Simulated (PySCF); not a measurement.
Species: C3H12GeSi.
Cartesian coordinates in Å at the PBE0-D3(BJ)/def2-SVP level; atoms count from 1:
```
atom  x, y, z in Å
C1     2.0103   -0.4320   -0.1675
C2     1.1477   -0.5746    1.0801
Ge3   -0.7719   -0.2833    0.7516
C4    -1.4482   -1.6549   -0.4760
Si5   -1.1150    1.8830   -0.1938
H6     1.9497    0.5836   -0.5909
H7     1.7013   -1.1312   -0.9609
H8     3.0725   -0.6327    0.0458
H9     1.4671    0.1341    1.8613
H10    1.2532   -1.5823    1.5161
H11   -1.5326   -0.3878    2.0951
H12   -0.9403   -1.5812   -1.4487
H13   -2.5288   -1.5357   -0.6396
H14   -1.2667   -2.6579   -0.0616
H15   -0.5374    2.9524    0.6804
H16   -0.4490    1.9713   -1.5328
H17   -2.5713    2.1698   -0.3867
```

Computed, not measured: PBE0-D3(BJ)/def2-SVP geometry optimisation, gas phase (PySCF).

Take the most abundant isotopes and a rigid rotor. The values belong to one conformer with, in the numbering `[CH3:1][CH2:2][Ge@H:3]([CH3:4])[SiH3:5]`, C1–C2–Ge3–C4 63°.

**Question.** What are A, B and C (GHz)?

**Answer.** Ia = 193.20, Ib = 268.71, Ic = 358.56 u·Å²; 505379 MHz·u·Å²/I gives 2616, 1881 and 1409 MHz, that is A = 2.6159, B = 1.8808, C = 1.4095 GHz.

**Question.** What kind of rotor is it?

**Answer.** An asymmetric top; Ray's κ = -0.219.

**Question.** What does the inertial defect say?

**Answer.** Not planar: Δ = Ic − Ia − Ib = -103.35 u·Å². For a rigid frame Δ = −2 Σ m c², so Σ m c² = 51.67 u·Å² lies off the ab plane: 18.67 from hydrogen and 33.00 from heavier atoms. The atom farthest from that plane is 2.04 Å away.

**Question.** Give the other two planar moments, Paa and Pbb, and the rms extents of the mass along the axes.

**Answer.** Paa = Σ m a² = (Ib + Ic − Ia)/2 = 217.03 and Pbb = Σ m b² = (Ia + Ic − Ib)/2 = 141.52 u·Å². With the mass M = 149.99 u, the rms extents √(P/M) along a, b and c are 1.20, 0.97, 0.59 Å.

**Question.** Which types of transition are allowed, and where do some lines up to J = 4 fall?

**Answer.** The dipole components are |μa| = 1.04 D, |μb| = 0.23 D, |μc| = 0.26 D. The squared components, which scale the intensities, stand as 1.00 : 0.05 : 0.06 (a : b : c). Some lines, for components of 0.1 D or more:

```json
{"type": "c", "branch": "Q", "J(Ka,Kc)": "4(2,3) ← 4(1,3)", "MHz": "1008", "lower level (cm⁻¹)": "1.189"}
{"type": "b", "branch": "Q", "J(Ka,Kc)": "1(1,0) ← 1(0,1)", "MHz": "1206", "lower level (cm⁻¹)": "0.110"}
{"type": "c", "branch": "Q", "J(Ka,Kc)": "3(2,2) ← 3(1,2)", "MHz": "1627", "lower level (cm⁻¹)": "0.734"}
{"type": "c", "branch": "R", "J(Ka,Kc)": "1(1,0) ← 0(0,0)", "MHz": "4497", "lower level (cm⁻¹)": "0.000"}
{"type": "b", "branch": "Q", "J(Ka,Kc)": "3(3,1) ← 3(2,2)", "MHz": "4944", "lower level (cm⁻¹)": "0.788"}
{"type": "b", "branch": "R", "J(Ka,Kc)": "2(0,2) ← 1(1,1)", "MHz": "5681", "lower level (cm⁻¹)": "0.134"}
{"type": "c", "branch": "Q", "J(Ka,Kc)": "4(4,1) ← 4(3,1)", "MHz": "6344", "lower level (cm⁻¹)": "1.408"}
{"type": "b", "branch": "R", "J(Ka,Kc)": "2(2,1) ← 1(1,0)", "MHz": "9257", "lower level (cm⁻¹)": "0.150"}
{"type": "a", "branch": "R", "J(Ka,Kc)": "3(0,3) ← 2(0,2)", "MHz": "9312", "lower level (cm⁻¹)": "0.324"}
{"type": "a", "branch": "R", "J(Ka,Kc)": "3(2,2) ← 2(2,1)", "MHz": "9871", "lower level (cm⁻¹)": "0.459"}
{"type": "a", "branch": "R", "J(Ka,Kc)": "3(1,2) ← 2(1,1)", "MHz": "10449", "lower level (cm⁻¹)": "0.385"}
{"type": "a", "branch": "R", "J(Ka,Kc)": "4(1,4) ← 3(1,3)", "MHz": "11974", "lower level (cm⁻¹)": "0.641"}
{"type": "b", "branch": "R", "J(Ka,Kc)": "4(1,4) ← 3(0,3)", "MHz": "12164", "lower level (cm⁻¹)": "0.634"}
{"type": "c", "branch": "R", "J(Ka,Kc)": "3(1,2) ← 2(0,2)", "MHz": "12291", "lower level (cm⁻¹)": "0.324"}
{"type": "c", "branch": "R", "J(Ka,Kc)": "3(2,1) ← 2(1,1)", "MHz": "12799", "lower level (cm⁻¹)": "0.385"}
{"type": "a", "branch": "R", "J(Ka,Kc)": "4(2,3) ← 3(2,2)", "MHz": "13029", "lower level (cm⁻¹)": "0.788"}
{"type": "a", "branch": "R", "J(Ka,Kc)": "4(1,3) ← 3(1,2)", "MHz": "13648", "lower level (cm⁻¹)": "0.734"}
{"type": "c", "branch": "R", "J(Ka,Kc)": "4(3,1) ← 3(2,1)", "MHz": "17875", "lower level (cm⁻¹)": "0.812"}
{"type": "b", "branch": "R", "J(Ka,Kc)": "4(4,1) ← 3(3,0)", "MHz": "19960", "lower level (cm⁻¹)": "0.954"}
{"type": "c", "branch": "R", "J(Ka,Kc)": "4(4,1) ← 3(3,1)", "MHz": "19998", "lower level (cm⁻¹)": "0.953"}
{"type": "b", "branch": "R", "J(Ka,Kc)": "4(4,0) ← 3(3,1)", "MHz": "20006", "lower level (cm⁻¹)": "0.953"}
```

**Question.** Estimate the classical rotational partition function at 10 K, 25 K and 200 K.

**Answer.** Point group C1, symmetry number σ = 1; q = (√π/σ)·√((kT/h)³/(ABC)), k/h = 20836.6 MHz/K: 2020 at 10 K, 8000 at 25 K, 181000 at 200 K.

PBE0-D3(BJ)/def2-SVP frequencies: not computed here. No vibrational averaging or centrifugal distortion is included, and the geometry carries the error of its method. A rigid rotor knows nothing of internal rotation, which can split or shift real lines.

Hardware: an x86-64 server with one thread, no GPU, on a shared host. Cost: 37 s wall. This is the geometry optimisation.
